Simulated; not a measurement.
The gradient vanishes at this geometry of BeH2 (point group D∞h).

```xyz
3

Be    -0.0001     0.0002     0.0002
H      0.5382    -0.7324     0.9709
H     -0.5381     0.7322    -0.9712
```
Charge 0, spin multiplicity 1.

Problem. Minimum or saddle, according to CAM-B3LYP/def2-TZVP, unrestricted?

Solution. Minimum. Vibrational wavenumbers (cm⁻¹): 727, 727, 2034, 2250. No other multiplicity that converged ends lower. At this point <S²> = 0.00.
